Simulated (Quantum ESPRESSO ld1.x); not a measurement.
Values are calculated unless marked as measured or tabulated.
Es3+, 96 electrons, occupied as [Rn] 5f10 (the NIST ground configuration).

Level of theory: Dirac Kohn-Sham, revPBE, spin-unpolarised, spherical densities, point nucleus; open shells are shared between the two j in proportion to 2j + 1 (ld1.x of Quantum ESPRESSO 7.5).

Energy parts (eV):
part                    energy
total                  -925352
kinetic                1191052
electron-nucleus      -2439867
Hartree                 338439
exchange-correlation    -14976

Orbitals (lengths in bohr, moments of r in powers of bohr; <r^-3> diverges for s and p1/2; r(90%) holds 90 % of the orbital's charge):
| orbital | occ. | eigenvalue (eV) | <1/r> | r(90%) | <r^4> | <r^-3> | small-component weight |
|---|---|---|---|---|---|---|---|
| 1s1/2 | 2 | -139005 | 142.0 | 0.0227 | 1.303e-07 | - | 1.52e-01 |
| 2s1/2 | 2 | -26733.8 | 36.48 | 0.0800 | 0.00001700 | - | 3.64e-02 |
| 2p1/2 | 2 | -25821.5 | 36.29 | 0.0688 | 9.513e-06 | - | 3.65e-02 |
| 2p3/2 | 4 | -20264.1 | 24.82 | 0.0838 | 0.00002060 | 46280 | 2.98e-02 |
| 3s1/2 | 2 | -6923.44 | 13.12 | 0.194 | 0.0006043 | - | 1.26e-02 |
| 3p1/2 | 2 | -6512.07 | 12.99 | 0.187 | 0.0005064 | - | 1.26e-02 |
| 3p3/2 | 4 | -5206.75 | 9.940 | 0.214 | 0.0008869 | 11860 | 1.06e-02 |
| 3d3/2 | 4 | -4581.51 | 9.844 | 0.191 | 0.0005503 | 2126 | 1.05e-02 |
| 3d5/2 | 6 | -4329.26 | 9.283 | 0.198 | 0.0006423 | 1562 | 1.00e-02 |
| 4s1/2 | 2 | -1858.33 | 5.621 | 0.406 | 0.01183 | - | 4.71e-03 |
| 4p1/2 | 2 | -1669.68 | 5.497 | 0.407 | 0.01184 | - | 4.60e-03 |
| 4p3/2 | 4 | -1316.95 | 4.456 | 0.461 | 0.01947 | 3260 | 3.84e-03 |
| 4d3/2 | 4 | -1025.10 | 4.282 | 0.463 | 0.01956 | 557.4 | 3.63e-03 |
| 4d5/2 | 6 | -962.248 | 4.084 | 0.479 | 0.02231 | 397.3 | 3.45e-03 |
| 4f5/2 | 6 | -577.732 | 3.843 | 0.473 | 0.02106 | 102.5 | 3.11e-03 |
| 4f7/2 | 8 | -560.389 | 3.769 | 0.480 | 0.02241 | 94.94 | 3.04e-03 |
| 5s1/2 | 2 | -447.700 | 2.544 | 0.815 | 0.1949 | - | 1.62e-03 |
| 5p1/2 | 2 | -370.710 | 2.427 | 0.847 | 0.2266 | - | 1.52e-03 |
| 5p3/2 | 4 | -280.216 | 2.029 | 0.962 | 0.3770 | 831.5 | 1.23e-03 |
| 5d3/2 | 4 | -168.970 | 1.811 | 1.08 | 0.5848 | 121.6 | 1.02e-03 |
| 5d5/2 | 6 | -155.542 | 1.732 | 1.12 | 0.6787 | 85.06 | 9.56e-04 |
| 6s1/2 | 2 | -86.5966 | 1.067 | 1.79 | 4.553 | - | 4.00e-04 |
| 6p1/2 | 2 | -63.4801 | 0.9512 | 2.01 | 7.101 | - | 3.24e-04 |
| 6p3/2 | 4 | -48.6998 | 0.7854 | 2.36 | 13.52 | 127.9 | 2.33e-04 |
| 5f5/2 | 4.28571 | -34.5605 | 1.231 | 1.71 | 3.959 | 11.87 | 5.17e-04 |
| 5f7/2 | 5.71429 | -32.6535 | 1.196 | 1.77 | 4.531 | 10.66 | 4.93e-04 |

The highest occupied level is 5f7/2 at -32.653 eV. Summed over all electrons, <r^2> = 48.68 bohr^2, which gives a Langevin (diamagnetic) susceptibility term of -38.6 x 10^-6 cm^3/mol.

Cost: the calculation behind this took 1.8 s of wall time on one thread (processor not recorded).
